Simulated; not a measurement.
Reaction (formal exchange of groups at a Mg–N bond): `C[CH](C)[Mg][NH2]` + `CCC` → `C[CH](C)[Mg][CH](C)C` + NH₃

Calculated with an electronic-structure code (gas phase, PBE0-D4/def2-TZVP geometries, no zero-point term in ΔE). CCSD(T)/CBS adds triple-zeta CCSD(T) − MP2 to the extrapolated MP2 energy (def2 sets, frozen cores). This one scheme is used for every species. DFT in def2-TZVPP. HSE06 is defined as in plane-wave codes. For Mg outer-core shells are correlated without core-valence functions, which leaves a few kJ/mol of doubt a bond. One conformer a species, not always the lowest.

```json
{"level": "HSE06", "ΔE (kJ/mol)": "102.9"}
{"level": "HF/CBS(def2)", "ΔE (kJ/mol)": "123.8"}
```

Question: What does CCSD(T)/CBS give? (Best estimate.)

Answer: Computed: +102.9 kJ/mol. The listed levels differ from it by 0.0, 20.9 kJ/mol.

Largest T1 diagnostic among the species: 0.009.

At CCSD(T), def2-SVP lies +8.3 kJ/mol from the extrapolated value and def2-TZVPP +0.9 kJ/mol. The D4 term adds −4.2 kJ/mol with B3LYP and −2.6 kJ/mol with PBE0; it sums over pairs of atoms, weighted by their polarisabilities, and B3LYP, whose exchange is more repulsive, gets the larger term.

B3LYP here is the variant with VWN-RPA as its local correlation; programs differ in this.

CCSD(T)/CBS has its own doubt, a few kJ/mol and more with outer-core shells, so smaller differences from it don't rank the levels.

Wall times of runs on species here (4 to 21 atoms): PBE0-D4/def2-TZVPP single point (4 runs), 0.46 to 3.6 s each on 2 to 4 threads, plus one NVIDIA H100 GPU for one of the runs; PBE0-D4/def2-TZVP vibrational analysis (3 runs), 7.5 s to 1.7 min each on 2 to 4 threads. They ran on AMD EPYC 7R13 or AMD EPYC 9R45 (where recorded). Some hosts and some GPUs were shared with other jobs. The program was a development build.
